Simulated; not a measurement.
Tetramethylammonium salts: PBE-D4/def2-TZVP single points on relaxed structures, gas phase. Core potentials for Sb, no spin–orbit coupling. Binding counts from free atoms in the multiplicity of their measured ground term, without zero-point energy. The structures are stationary points that may keep the symmetry of their start.

| species | atoms | state | geometry | HOMO (eV) | LUMO (eV) | gap (eV) | binding per atom (eV) | point group (within 0.1 Å) |
| --- | --- | --- | --- | --- | --- | --- | --- | --- |
| tetramethylammonium hexafluoroantimonate (C4H12F6NSb) | 24 | singlet | PBE-D4/def2-SVP | -7.94 | -2.82 | 5.12 | 3.89 | C3v |
| tetramethylammonium benzoate (C11H17NO2) | 31 | singlet | PBE-D4/def2-SVP | -4.43 | -0.88 | 3.55 | 4.61 | Cs |

Estimate the rows for tetramethylammonium chloride (C4H12ClN) (singlet, PBE-D4/def2-SVP geometry).


| species | atoms | state | geometry | HOMO (eV) | LUMO (eV) | gap (eV) | binding per atom (eV) | point group (within 0.1 Å) |
| --- | --- | --- | --- | --- | --- | --- | --- | --- |
| tetramethylammonium chloride (C4H12ClN) | 18 | singlet | PBE-D4/def2-SVP | -4.44 | -0.86 | 3.58 | 3.81 | C3v |

The gap (eV) runs from 3.55 (tetramethylammonium benzoate) to 5.12 (tetramethylammonium hexafluoroantimonate).

Timing: 11 of the runs behind this (inputs of 18 to 31 atoms) took 3.2 to 75 s of wall time each (median 12 s), on 4 threads of Arm Neoverse V1 or Arm Neoverse V2. For example: PBE-D4/def2-TZVP single point (5 runs), 3.2 to 19 s each; PBE-D4/def2-SVP relaxation (3 runs), 7.5 to 75 s each. This isn't a like-for-like benchmark. The hosts were shared with other jobs. The program was a development build.
